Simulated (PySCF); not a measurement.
Broadened absorption spectrum of C5H3N3S

Compound: C5H3N3S.
SMILES: `s1nc(c(C#N)n1)C=C`

Theory: TDDFT PBE0/def2-SVPD, vertical, gas phase, core orbitals frozen in the response (PySCF). Isolated species at its GFN2-xTB geometry (one conformer only). Torsions of this conformer, `[CH2:1]=[CH:2][c:3]1[n:4][s:5][n:6][c:7]1[C:8]#[N:9]`: C1–C2–C3–N4 0°.

Computed states:

| state | E (eV) | f |
| --- | --- | --- |
| S1 | 4.44 | 0.121 |
| S2 | 4.72 | 0.0000 |
| S3 | 5.33 | 0.364 |
| S4 | 5.69 | 0.057 |
| S5 | 5.70 | 0.0027 |
| S6 | 5.84 | 0.0001 |
| S7 | 5.95 | 0.0000 |
| S8 | 6.40 | 0.177 |

Each state is given a Gaussian of 0.4 eV full width at half maximum, with ε(max) = 2.175×10⁸ f / Δν̃ (Δν̃ the width in cm⁻¹). The width is an assumption, not a result. The curve ends short of the highest state used, and states not computed would add to its high-energy end.

(1) What does the envelope look like, and where are its maxima?

(2) On this curve, what absorbance would a 10⁻⁴ mol/L sample give at 254 nm over a 1 cm path?

(3) Does any computed singlet lie in the visible range?

(4) Coming from long wavelengths, where does ε first pass 100 L mol⁻¹ cm⁻¹?

Answers

(1) 
(E (eV), ε (L mol⁻¹ cm⁻¹)): (3.84, 16), (3.92, 75), (4.01, 331), (4.10, 1100), (4.18, 2525), (4.27, 4935), (4.35, 7072), (4.44, 8133), (4.52, 7276), (4.61, 4926), (4.69, 2769), (4.78, 1226), (4.86, 921), (4.95, 2118), (5.03, 5219), (5.12, 11509), (5.20, 18443), (5.29, 24161), (5.37, 24541), (5.46, 19860), (5.54, 14089), (5.63, 8915), (5.71, 6036), (5.80, 3887)

Maxima: 279 nm (4.44 eV), ε about 8100, made up of S1 (100%); 232 nm (5.34 eV), ε about 25000, made up of S3 (98%) (ε in L mol⁻¹ cm⁻¹; maxima over ε = 5, shares over 10%).

(2) 254 nm is 4.881 eV, where ε is about 1000 L mol⁻¹ cm⁻¹, so A = ε c l ≈ 0.1 (Beer–Lambert, with the gas-phase spectrum and the assumed width).

(3) No computed singlet lies in the visible range (380 to 750 nm); the lowest, at 279 nm, stands 1.18 eV above its violet end (3.26 eV); a Tamm–Dancoff triplet lies at 405 nm, without intensity as long as spin–orbit coupling is left out.

(4) At about 315 nm (3.94 eV), 0.50 eV below S1.

Time: 38 s wall; peak memory 0.89 GiB. Hardware: an Arm Neoverse V1 with one thread, no GPU, on a shared host.
